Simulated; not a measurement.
The numbers below are computed, except where a source is named.
Correlation energies from several functionals, in hartree. Species: Ar [Ar]; Fr [Rn] 7s1; Ba+ [Xe] 6s1; Lu3+ [Xe] 4f14. Level of theory: non-relativistic Kohn-Sham, PBE, spin-polarised, spherical densities, point nucleus (a radial shooting solver on a logarithmic mesh with Libxc functionals). Every spin shell is full or empty, so the densities are truly spherical. Functionals are evaluated on that one density, not self-consistently.

| functional | Ar | Fr | Ba+ | Lu3+ |
|---|---|---|---|---|
| PW92 | -1.4238 | -9.0781 | -5.3203 | -7.1118 |
| PZ | -1.4218 | -9.0887 | -5.3209 | -7.1156 |
| Wigner | -0.92992 | -4.6666 | -2.9144 | -3.7002 |
| LYP | -0.75141 | -4.7038 | -2.8078 | -3.7132 |
| PW91 | -0.76876 | -5.7561 | -3.2262 | -4.4393 |
| OP (B88) | -0.72581 | -4.6133 | -2.7271 | -3.6441 |
| r2SCAN | -0.69854 | -5.4187 | -3.0069 | -4.1951 |
| Tao-Mo | -0.65019 | -5.2494 | -2.8890 | -4.0325 |

Cost: 4 timed runs behind this needed 0.12 to 0.29 s of wall time each, on one thread (processor not recorded).
